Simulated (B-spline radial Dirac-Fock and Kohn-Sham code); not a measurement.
**Rn⁷⁺: non-radiative channels of the 4d3/2 vacancy**

System: Rn⁷⁺, 1s2 2s2 2p6 3s2 3p6 3d10 4s2 4p6 4d10 4f14 5s2 5p6 5d10 6s1.

The computed values come from a radial atomic solver: independent-particle rates on relativistic LDA orbitals of the hole state (multipoles up to L = 3, Coulomb Auger matrix elements, transition energies from Dirac-Fock). Kinetic energies are configuration averages from the vacuum level; the two-hole energies are estimated from single-hole states.

| transition | kinetic energy (eV) | width (meV) | share (%) |
| --- | --- | --- | --- |
| N4-N6O2 | 50.79 | 593 | 13.1 |
| N4-N7O2 | 57.39 | 101 | 2.2 |
| N4-N6O3 | 85.04 | 790 | 17.5 |
| N4-N6O4 | 168.9 | 740 | 16.4 |
| N4-N6O5 | 173.7 | 779 | 17.3 |
| N4-N7O4 | 175.5 | 810 | 17.9 |
| N4-O1O4 | – | 74.0 | 1.6 |
| N4-N6P1 | 216.0 | 73.2 | 1.6 |
| N4-O3O4 | 274.1 | 96.8 | 2.1 |
| N4-O4O5 | 361.0 | 114 | 2.5 |

A dash stands for an energy that rests on an unreliable hole state.

Coster-Kronig rates are the weakest part of this model and often come out 1.5 to 2.5 times too large. The listed channels hold 92 % of the non-radiative rate. Summed by principal shells, of 4.52 eV in all: NNO 87.5 %, NOO 10.6 %, NNP 1.7 %.
